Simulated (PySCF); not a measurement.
Removing an electron from `Oc1ccccc1F`

C6H5FO.
SMILES with atom numbers: `[OH:1][c:2]1[cH:3][cH:4][cH:5][cH:6][c:7]1[F:8]` (hydrogens: H9 on O1; H10 on C3; H11 on C4; H12 on C5; H13 on C6)

Cartesian coordinates in Å at the PBE0-D3(BJ)/def2-SVP level; atoms count from 1:
```xyz
13
C6H5FO angstrom
O      2.3350   -0.0403   -0.4303
C      1.0160   -0.2607   -0.2882
C      0.4205   -1.4032   -0.8222
C     -0.9491   -1.6151   -0.6706
C     -1.7413   -0.6939    0.0133
C     -1.1568    0.4528    0.5544
C      0.2027    0.6490    0.3967
F      0.8094    1.7389    0.9013
H      2.5485    0.7949    0.0050
H      1.0541   -2.1146   -1.3550
H     -1.4006   -2.5145   -1.0945
H     -2.8133   -0.8628    0.1291
H     -1.7396    1.1996    1.0968
```

Level: CAM-B3LYP/def2-SVPD (PySCF). Frontier orbitals with their largest atomic shares (Löwdin; up to four atoms above 4 %):

| orbital | ε (eV) | main atoms |
| --- | --- | --- |
| HOMO−3 | -11.56 | O1 13 %, C2 12 %, C3 11 %, C7 11 % |
| HOMO−2 | -11.51 | O1 21 %, C5 19 %, C4 16 %, C6 15 % |
| HOMO−1 | -8.75 | C3 23 %, C6 22 %, C4 18 %, C7 14 % |
| HOMO | -7.99 | ? |
| LUMO | 0.59 | C6 22 %, C3 21 %, C7 13 %, C4 12 % |
| LUMO+1 | 0.99 | C5 21 %, C4 19 %, C2 17 %, C7 12 % |
| LUMO+2 | 1.16 | O1 31 %, F8 17 %, C7 15 %, H9 15 % |

**Question.** What vertical ionisation energy does ΔSCF give, and how far is −ε(HOMO) from it?

**Answer.** ΔSCF: 8.79 eV (848 kJ/mol; threshold wavelength 141 nm); ⟨S²⟩ of the doublet left behind is 0.774, against 0.75 for a pure doublet. −ε(HOMO) is 7.99 eV, 0.80 eV below it. In exact Kohn–Sham theory the two would be equal; CAM-B3LYP (range-separated hybrid) falls short of its own ΔSCF value by 9 %.

**Question.** On which atoms does the HOMO lie?

**Answer.** C5 (aromatic CH carbon) 20 %, O1 (phenol-type oxygen) 18 %, C2 (aromatic carbon bearing oxygen) 18 %, C7 (aromatic C–F carbon) 13 %, so no atom holds as much as 40 %. The HOMO−1 lies 0.76 eV lower.

**Question.** Shift the occupied levels rigidly so that −ε(HOMO) equals the ΔSCF value. What binding energies result?

**Answer.** The shift is +0.80 eV: HOMO 8.79, HOMO−1 9.55, HOMO−2 12.31, HOMO−3 12.36 eV. A rigid shift is only a rough guide to the deeper ionisations.

**Question.** With α = 72.5 au, estimate the like-pair dispersion coefficient by London's formula C6 = (3/4)α²I.

**Answer.** I = 0.3229 Eh, so C6 ≈ 1270 au, a rough estimate.

**Question.** What kinetic energy would electrons from this vertical process carry with Lyman-α light (10.199 eV)?

**Answer.** 10.20 − 8.79 = 1.41 eV.

**Question.** How many of the 10 lowest singlet excitations (vertical TDDFT, same level) lie below the ionisation energy?

**Answer.** All 10; they run from 5.24 to 7.85 eV.

Geometry: PBE0-D3(BJ)/def2-SVP, one conformer, isolated molecule.

The run behind these numbers computed excited states and ΔSCF ions as well. Time: 1.9 min. Hardware: one thread, Arm Neoverse V2 (shared host).
